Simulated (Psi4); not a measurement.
HO, charge -1, singlet, at a GFN2-xTB geometry (a state made from the parent by changing its charge) (a gas-phase anion, which may not be bound at this level), atoms displaced at random by about 0.02 Å a coordinate; B3LYP/def2-TZVP (Psi4).

Input for Psi4:
```
memory 2 GB

molecule mol {
-1 1
O    -0.008024    0.026216   -0.105556
H    -0.026705    0.027110    0.854497
}

set {
  basis def2-tzvp
  reference rks
  opt_coordinates both
}

optimize('b3lyp')
print_variables()
```

Task: Predict the main parts of the log of this Psi4 run.

Result: 
```
gradient() will perform analytic gradient computation.

   => Loading Basis Set <=

    Name: DEF2-TZVP
    Role: ORBITAL
    Keyword: BASIS

         ---------------------------------------------------------
                                   SCF
               by Justin Turney, Rob Parrish, Andy Simmonett
                          and Daniel G. A. Smith
                              RKS Reference
         ---------------------------------------------------------

  ==> Geometry <==

    Molecular point group: c2v
    Full point group: C_inf_v

    Geometry (in Angstrom), charge = -1, multiplicity = 1:

       Center              X                  Y                   Z               Mass
    ------------   -----------------  -----------------  -----------------  -----------------
         O            0.000000000000    -0.000000000000    -0.056917240400    15.994914619570
         H            0.000000000000     0.000000000000     0.903317908825     1.007825032230

  Running in c2v symmetry.

  Rotational constants: A = ************  B =     19.28382  C =     19.28382 [cm^-1]
  Rotational constants: A = ************  B = 578114.46843  C = 578114.46843 [MHz]
  Nuclear repulsion =    4.408730183205046

  Charge       = -1
  Multiplicity = 1
  Electrons    = 10
  Nalpha       = 5
  Nbeta        = 5

  ==> Algorithm <==

  SCF Algorithm Type is DF.
  DIIS enabled.
  MOM disabled.
  Fractional occupation disabled.
  Guess Type is SAD.
  Energy threshold   = 1.00e-08
  Density threshold  = 1.00e-08
  Integral threshold = 1.00e-12

  ==> Primary Basis <==

  Basis Set: DEF2-TZVP
    Blend: DEF2-TZVP
    Number of shells: 15
    Number of basis functions: 37
    Number of Cartesian functions: 42
    Spherical Harmonics?: true
    Max angular momentum: 3

  ==> DFT Potential <==

   => LibXC <=

    Version 7.1.2
    S. Lehtola, C. Steigemann, M. J. T. Oliveira, and M. A. L. Marques,  SoftwareX 7, 1–5 (2018) (10.1016/j.softx.2017.11.002)

   => Composite Functional: B3LYP <=

    B3LYP Hyb-GGA Exchange-Correlation Functional

    P. J. Stephens, F. J. Devlin, C. F. Chabalowski, and M. J. Frisch,  J. Phys. Chem. 98, 11623 (1994) (10.1021/j100096a001)

    Deriv               =              1
    GGA                 =           TRUE
    Meta                =          FALSE

    Exchange Hybrid     =           TRUE
    MP2 Hybrid          =          FALSE

   => Exchange Functionals <=

    0.0800   Slater exchange
    0.7200         Becke 88

[...]
  @DF-RKS Final Energy:   -75.81095684011791
    Total Energy =                        -75.8109568401179104
  @DF-RKS Final Energy:   -75.81104019703513
    Total Energy =                        -75.8110401970351262
  @DF-RKS Final Energy:   -75.81104311543911
    Total Energy =                        -75.8110431154391051
[...]
	-------------------------------------------------------------------------------
	           Coordinate      Previous         Force          Change          New
	           ----------      --------        ------          ------        ------
	               R(1,2)       0.97014        0.00032        0.00006       0.97020
	                 X(1)       0.00000        0.00000        0.00000       0.00000
	                 Y(1)      -0.00000       -0.00000       -0.00000      -0.00000
	                 Z(1)      -0.05750       -0.00016       -0.00001      -0.05751
	                 X(2)       0.00000       -0.00000       -0.00000      -0.00000
	                 Y(2)       0.00000        0.00000        0.00000       0.00000
	                 Z(2)       0.91263        0.00016        0.00006       0.91269
	-------------------------------------------------------------------------------

	                                 ==> Convergence Check <==

	Measures of convergence in internal coordinates in au.

	Criteria marked as inactive (o), active & met (*), and active & unmet ( ).

	----------------------------------------------------------------------------------------------
	   Step    Total Energy     Delta E     Max Force     RMS Force      Max Disp      RMS Disp
	----------------------------------------------------------------------------------------------
	  Convergence Criteria     1.00e-06 *    3.00e-04 *             o    1.20e-03 *             o
	----------------------------------------------------------------------------------------------
	     3     -75.81104312   -2.92e-06      3.92e-05 *    1.82e-05 o    1.19e-04 *    6.09e-05 o  ~
	----------------------------------------------------------------------------------------------

Next Geometry in Ang
	Fragment 1 (Ang)

	    O   0.0000000000  -0.0000000000  -0.0575100590
	    H  -0.0000000000   0.0000000000   0.9126917412

    Final optimized geometry and variables:
    Molecular point group: c2v
    Full point group: C_inf_v

    Geometry (in Angstrom), charge = -1, multiplicity = 1:

    O           -0.000000000000     0.000000000000    -0.057504275674
    H            0.000000000000     0.000000000000     0.912634584633

  Variable Map:
  ----------------------------------------------------------------------------
[...]
  Array Variable Map:
  ----------------------------------------------------------------------------
[...]
Optimizer: Optimization complete!
```
